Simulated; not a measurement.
Values are calculated unless marked as measured or tabulated.
All-electron atom: Pt3+ in [Kr] 4d10 4f14 5s2 5p5.75 5d7.25 (fractional occupations, a model configuration). Level of theory: scalar-relativistic Kohn-Sham, PBE, spin-polarised, spherical densities, point nucleus; open shells are filled with parallel spins first (spin-orbit coupling, left out, can overturn this in heavy ions) (a radial shooting solver on a logarithmic mesh with Libxc functionals).

Local quantities along the radius. ELF = 1/(1 + alpha^2) is the electron localisation function; alpha = (tau - tau_W)/tau_unif compares the Pauli kinetic energy density with that of the uniform gas (summed over spins). tau is taken from the large components.

| r (bohr) | ELF | alpha |
|---|---|---|
| 0.0008626 | 1.000 | 0.02208 |
| 0.001004 | 0.999 | 0.02277 |
| 0.00116 | 0.999 | 0.02362 |
| 0.00135 | 0.999 | 0.02474 |
| 0.001559 | 0.999 | 0.02609 |
| 0.001815 | 0.999 | 0.02788 |
| 0.002113 | 0.999 | 0.03016 |
| 0.002441 | 0.999 | 0.03290 |
| 0.002841 | 0.999 | 0.03661 |
| 0.003281 | 0.998 | 0.04117 |
| 0.00382 | 0.998 | 0.04751 |
| 0.004412 | 0.997 | 0.05553 |
| 0.005136 | 0.996 | 0.06709 |
| 0.005979 | 0.993 | 0.08335 |
| 0.006905 | 0.989 | 0.1053 |
| 0.008039 | 0.981 | 0.1394 |
| 0.009284 | 0.966 | 0.1878 |
| 0.01081 | 0.934 | 0.2663 |
| 0.01248 | 0.873 | 0.3811 |
| 0.01453 | 0.758 | 0.5654 |
| 0.01692 | 0.593 | 0.8283 |
| 0.01954 | 0.442 | 1.124 |
| 0.02274 | 0.347 | 1.371 |
| 0.02627 | 0.337 | 1.402 |
| 0.03058 | 0.409 | 1.203 |
| 0.03531 | 0.532 | 0.9374 |
| 0.04111 | 0.661 | 0.7165 |
| 0.04786 | 0.733 | 0.6036 |
| 0.05527 | 0.735 | 0.6007 |
| 0.06434 | 0.656 | 0.7242 |
| 0.07431 | 0.509 | 0.9822 |
| 0.08651 | 0.371 | 1.301 |
| 0.09991 | 0.357 | 1.343 |
| 0.1163 | 0.477 | 1.048 |
| 0.1354 | 0.639 | 0.7519 |
| 0.1564 | 0.716 | 0.6298 |
| 0.182 | 0.674 | 0.6949 |
| 0.2102 | 0.492 | 1.017 |
| 0.2448 | 0.295 | 1.544 |
| 0.2827 | 0.314 | 1.479 |
| 0.3291 | 0.523 | 0.9543 |
| 0.3831 | 0.687 | 0.6746 |
| 0.4424 | 0.713 | 0.6338 |
| 0.515 | 0.631 | 0.7651 |
| 0.5948 | 0.469 | 1.065 |
| 0.6925 | 0.332 | 1.420 |
| 0.7997 | 0.349 | 1.366 |
| 0.931 | 0.502 | 0.9961 |
| 1.084 | 0.630 | 0.7665 |
| 1.252 | 0.646 | 0.7409 |
| 1.457 | 0.572 | 0.8648 |
| 1.683 | 0.447 | 1.113 |
| 1.959 | 0.294 | 1.550 |
| 2.263 | 0.167 | 2.237 |
| 2.634 | 0.073 | 3.554 |
| 3.066 | 0.025 | 6.295 |
| 3.541 | 0.006 | 12.40 |
| 4.123 | 0.001 | 30.46 |
| 4.761 | 0.000 | 87.50 |
| 5.543 | 0.000 | 341.1 |

On this mesh the ELF has minima near r = 0.026, 0.100, 0.24, 0.69 bohr, which separate the shells, and maxima near 0.055 (0.73), 0.16 (0.72), 0.44 (0.71), 1.3 (0.65).

The calculation behind this took 0.33 s of wall time on one thread of Arm Neoverse V2. The host was shared, so the time is rough.
